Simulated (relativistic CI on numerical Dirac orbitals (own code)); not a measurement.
Radial parameters of Og⁺

Calculated at this level of theory: Dirac-Coulomb-Breit CI, orbitals from a KLI potential per configuration, model QED (radiative potential, 1s self-energy scaled to tabulated hydrogen-like ionisation energies up to Z = 110 and extrapolated), valence Slater integrals scaled by 0.85, P86 correlation energy added to each configuration (own radial code, finite nucleus).

Slater integrals F^k, G^k are unscaled and averaged over j, outside the closed core [Rn] 5f14 6d10; ζ comes from projecting the Hamiltonian with its Breit term on Σ l·s of the shell.

- 7s2 7p5: ζ(7p) = 59657 cm⁻¹; <r>(7p) = 2.533, <r^2>(7p) = 7.36 (bohr units).
- 7s2 7p4 7d: F^2(7p,7p) = 42321, ζ(7p) = 63100, F^2(7p,7d) = 19715, G^1(7p,7d) = 16552, G^3(7p,7d) = 10538, ζ(7d) = 137.41 cm⁻¹; <r>(7p) = 2.471, <r^2>(7p) = 6.986, <r>(7d) = 4.744, <r^2>(7d) = 25.86 (bohr units).
- 7s2 7p4 8s: F^2(7p,7p) = 42218, ζ(7p) = 62737, G^1(7p,8s) = 9971.9 cm⁻¹; <r>(7p) = 2.476, <r^2>(7p) = 7.013, <r>(8s) = 4.523, <r^2>(8s) = 22.8 (bohr units).

In this model ζ of a weakly bound d, f or g electron outside closed shells comes out too small, for d by up to a factor of two or three and at times with the wrong sign; that of an outer p electron is too small as well.

Correlation outside the listed configurations is missing or only estimated: errors of thousands of cm⁻¹ between configurations and terms are usual at this charge. Rates and lifetimes follow the computed energies and can be off by large factors. The fine structure of a lone outer electron comes out too small, for d and f at times inverted, and misplaced configurations move strength between like terms.

Averages of the first 10 configurations, taken without configuration mixing, which lowers the lowest level and can move excited configurations by several eV; other configurations of the list can lie among them:

| Configuration | Parity | States | Average energy above the lowest level (eV) |
| --- | --- | --- | --- |
| 7s2 7p5 | odd | 6 | 4.0 |
| 7s2 7p4 7d | even | 150 | 17.4 |
| 7s2 7p4 8s | even | 30 | 14.5 |
| 7s 7p6 | even | 2 | 26.4 |
| 7s2 7p4 8p | odd | 90 | 18.0 |
| 7s2 7p4 9s | even | 30 | 19.7 |
| 7s2 7p4 8d | even | 150 | 20.7 |
| 7s2 7p4 9p | odd | 90 | 20.9 |
| 7s2 7p4 7f | odd | 210 | 22.0 |
| 7s2 7p4 6f | odd | 210 | 20.7 |

The run behind this needed 3.7 s on one thread of Intel Xeon 6975P-C (Granite Rapids). The host was shared with other jobs, which can slow a run.
